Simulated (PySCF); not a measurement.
Work out the structure from these simulated measurements.

Formula: C5H10OSi.

- NMR, other nuclei: isotropic shieldings of nuclei other than C and H, by class: 318 (1 O), 388 (1 Si) ppm [GIAO PBE0/pcSseg-1]
- 13C NMR: chemical shifts (computed TMS as zero) by class: 69.8 (1 C), 34.1 (2 C), 14.5 (1 C), 4.6 (1 C) ppm [GIAO PBE0/pcSseg-1]
- Dipole: 1.55 D [PBE0/pcSseg-1]
- 1H NMR: chemical shifts (computed TMS as zero) by class: 4.97 (3 H), 4.24 (2 H), 1.61 (1 H), 1.23 (2 H), 0.54 (2 H) ppm [GIAO PBE0/pcSseg-1]
- Rotational structure: rotational constants A, B, C: 7.034, 0.961, 0.926 GHz [GFN2-xTB]

The electronic properties come from PySCF, for the isolated species, density fitting. Levels stand in brackets. One conformer (not necessarily the lowest) at the GFN2-xTB geometry, without solvent, vibrations or thermal averaging. Each NMR value is the plain mean over a class of atoms that symmetry, rotation or inversion makes alike.

Question: What is the compound? Reason from the data.

Answer: Numbering: `[SiH3:1][O:2][CH2:3][C@:4]12[CH2:5][C@H:6]1[CH2:7]2`. Its formula, C5H10OSi, gives 2 degrees of unsaturation: 2 rings and 0 π bonds in the structure found. 5 carbons fall into 4 classes; from least to most shielded: chain sp3 carbon bound to oxygen [C3] (69.8 ppm), three-membered-ring carbon [C5/C7] (34.1 ppm, 2 C), sp3 carbon at a ring junction [C4] (14.5 ppm), sp3 carbon at a ring junction [C6] (4.6 ppm). Hydrogen classes from least to most shielded: 3 H on an oxygen-bound silicon, Si1 (4.97 ppm), 2 H on an sp3 carbon bound to oxygen, C3 (4.24 ppm), 1 H on an sp3 carbon at a ring junction, C6 (1.61 ppm), 2 H on 2 three-membered-ring carbons, C5/C7 (1.23 ppm), 2 H on 2 three-membered-ring carbons, C5/C7 (0.54 ppm). The other shieldings belong to: 318 ppm, silyl ether oxygen [O2]; 388 ppm, oxygen-bound silicon [Si1]. The optimised geometry has point group Cs and is an asymmetric top. Structure: `[SiH3]OC[C@]12C[C@H]1C2`. Computed isomers that give other values at the same levels: `C=CC/C=C/O[SiH3]` (rotational constant A: 7.994 GHz; this holds for the one conformer computed); `CC1=CC[Si@]1(C)O` (13C chemical shifts (computed TMS as zero) by class: 163.0 (1 C), 151.2 (1 C), 30.0 (1 C), 21.1 (1 C), -2.0 (1 C) ppm); `C[C@@]12C[C@@H]1[C@H]2O[SiH3]` (13C chemical shifts (computed TMS as zero) by class: 69.7 (1 C), 19.2 (1 C), 10.7 (1 C), 9.2 (1 C), 7.5 (1 C) ppm). The assignments are read from this structure; whether some other isomer fits the data as well wasn't checked.

Conformer computed: `[SiH3:1][O:2][CH2:3][C@:4]12[CH2:5][C@H:6]1[CH2:7]2`: Si1–O2–C3–C4 -179°, O2–C3–C4–C5 -91°.

Run times: 4 timed runs behind this (inputs of 17 atoms) took 24 to 49 s of wall time each, on one thread of Arm Neoverse V1 or Intel Xeon at 2.7 GHz (where recorded). Some hosts were shared with other jobs, which can slow a run.
